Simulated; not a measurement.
Total energies of InMe2Br (C₂H₆BrIn) from the program at PBE0-D4/def2-TZVP, gas phase (1 Eh = 27.2114 eV = 2625.5 kJ/mol). The reference geometry is relaxed at r2SCAN-D4/def2-SVP.

```csv
state,geometry,energy (Eh)
charge 0 singlet,reference,-2843.80733
charge 1 doublet,reference,-2843.46773
charge 1 doublet,relaxed at r2SCAN-D4/def2-SVP,-2843.48014
free In atom (doublet),–,-190.11398
free C atom (triplet),–,-37.80537
free H atom (doublet),–,-0.50104
free Br atom (doublet),–,-2573.81189
```

In the def2 sets In takes a core potential; there is no spin–orbit coupling.

Question: Work out the vertical ionisation energy to the doublet.

Answer: E(charge 1 doublet) − E(charge 0 singlet) = -2843.46773 − (-2843.80733) = 0.33960 Eh = 9.24 eV. For comparison, −ε of the highest occupied level is 7.35 eV at this level, 1.89 eV less.

Question: How much does the charge 1 doublet relax, and what is the adiabatic ionisation energy?

Answer: Relaxation: -2843.46773 − (-2843.48014) = 0.01241 Eh = 0.34 eV. Adiabatic ionisation energy: 0.32719 Eh = 8.90 eV, without zero-point energy. 

Question: What is the binding energy per atom against free atoms?

Answer: Atoms: 1 × (-190.11398) + 2 × (-37.80537) + 6 × (-0.50104) + 1 × (-2573.81189) = -2842.54285 Eh. Binding: -2842.54285 − (-2843.80733) = 1.26448 Eh = 34.41 eV, or 3.44 eV for each of 10 atoms (no zero-point energy, no counterpoise term).

Time and hardware: 3 timed runs behind this (PBE0-D4/def2-TZVP single point; inputs of 10 atoms) took 3.7 to 9 s of wall time each, on 4 threads of Arm Neoverse V2. Launch command: `dft run in.yaml --threads 4 --pin off --events-out ev --progress --plain --max-ram 3916MiB`. The hosts were shared, so the times are rough. The program was a development build.
